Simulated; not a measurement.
Reaction (ligand exchange at a B–C bond): `C=CBC[SiH3]` + H₂S → `[SiH3]CBS` + `C=C`

Isolated molecules relaxed with PBE0-D4/def2-TZVP; ΔE leaves out vibrations. CCSD(T)/CBS adds triple-zeta CCSD(T) − MP2 to the extrapolated MP2 energy (def2 sets, frozen cores). This one scheme is used for every species. Functionals use def2-TZVPP. B3LYP here is the variant with VWN-RPA as its local correlation; programs differ in this. One conformer a species, not always the lowest.

`C=CBC[SiH3]`:

Z-matrix (Å, degrees):
```
C
Si 1 1.887
B 1 1.548 2 108.6
H 1 1.094 2 105.9 3 124.5
H 1 1.094 2 104.8 3 -120.1
H 2 1.487 1 110.3 3 -69.3
H 2 1.488 1 110.0 3 171.0
H 2 1.487 1 111.1 3 51.0
C 3 1.551 1 123.8 2 92.3
H 3 1.202 1 117.8 2 -84.1
C 9 1.336 3 123.6 1 -1.3
H 9 1.089 3 119.3 1 -179.7
H 11 1.087 9 121.6 3 1.3
H 11 1.087 9 122.6 3 -178.3
```

H₂S:

```xyz
3

S     0.150   -0.554    0.234
H    -0.158    0.633    0.778
H     0.008   -0.080   -1.012
```

`[SiH3]CBS`:

Cartesian coordinates in Å:
```
Si -0.078 -1.491 0.083
C 0.789 0.168 -0.161
B -0.022 1.274 0.553
S -1.310 2.247 -0.203
H -1.382 -1.490 -0.630
H 0.765 -2.588 -0.462
H -0.322 -1.750 1.526
H 0.885 0.310 -1.242
H 1.787 0.052 0.274
H 0.127 1.510 1.716
H -1.240 1.757 -1.454
```

`C=C`:

Cartesian coordinates in Å:
```
C -0.523 -0.308 -0.262
C 0.523 0.308 0.262
H -0.412 -1.071 -1.025
H -1.536 -0.077 0.051
H 0.412 1.071 1.025
H 1.536 0.077 -0.051
```

```json
{"level": "B3LYP-D4", "ΔE (kJ/mol)": "-71.5", "difference from CCSD(T)/CBS": "0.7"}
{"level": "B2PLYP", "ΔE (kJ/mol)": "-74.1", "difference from CCSD(T)/CBS": "-1.9"}
{"level": "PBE", "ΔE (kJ/mol)": "-78.2", "difference from CCSD(T)/CBS": "-6.0"}
{"level": "r2SCAN", "ΔE (kJ/mol)": "-76.9", "difference from CCSD(T)/CBS": "-4.7"}
{"level": "HF/def2-TZVPP", "ΔE (kJ/mol)": "-68.7", "difference from CCSD(T)/CBS": "3.5"}
{"level": "SCS-MP2/def2-TZVPP", "ΔE (kJ/mol)": "-72.1", "difference from CCSD(T)/CBS": "0.1"}
{"level": "HF/def2-QZVPP", "ΔE (kJ/mol)": "-67.7", "difference from CCSD(T)/CBS": "4.5"}
{"level": "HF/CBS(def2)", "ΔE (kJ/mol)": "-67.6", "difference from CCSD(T)/CBS": "4.6"}
{"level": "MP2/CBS(def2)", "ΔE (kJ/mol)": "-74.0", "difference from CCSD(T)/CBS": "-1.8"}
{"level": "CCSD/CBS(def2)", "ΔE (kJ/mol)": "-70.9", "difference from CCSD(T)/CBS": "1.3"}
{"level": "CCSD(T)/CBS", "ΔE (kJ/mol)": "-72.2", "difference from CCSD(T)/CBS": "0"}
```

Largest T1 diagnostic among the species: 0.013.

In def2-TZVPP, CCSD(T) changes the Hartree–Fock value by −3.6 kJ/mol (the triples alone add −1.3 kJ/mol) and MP2 changes it by −5.4 kJ/mol.

CCSD(T)/CBS has its own doubt, a few kJ/mol and more with outer-core shells, so smaller differences from it don't rank the levels.

Wall times of runs on species here (3 to 14 atoms): PBE0-D4/def2-TZVPP single point (4 runs), 0.25 to 4.9 s each on 2 to 4 threads; B3LYP-D4/def2-TZVPP single point (4 runs), 0.25 to 8 s each on 2 to 4 threads; CCSD(T)/def2-QZVPP single point (2 runs), 7 to 8 s each on 2 threads, plus one NVIDIA H100 GPU for one of the runs; PBE0-D4/def2-TZVP relaxation (4 runs), 0.6 to 87 s each on 2 to 4 threads; MP2/def2-QZVPP single point (2 runs), 34 to 38 s each on 2 to 4 threads; CCSD(T)/def2-TZVPP single point (4 runs), 0.3 s to 7.6 min each on 2 to 4 threads. They ran on AMD EPYC 7R13 or Arm Neoverse V1 (where recorded). Some hosts and some GPUs were shared, and the program was a development build.
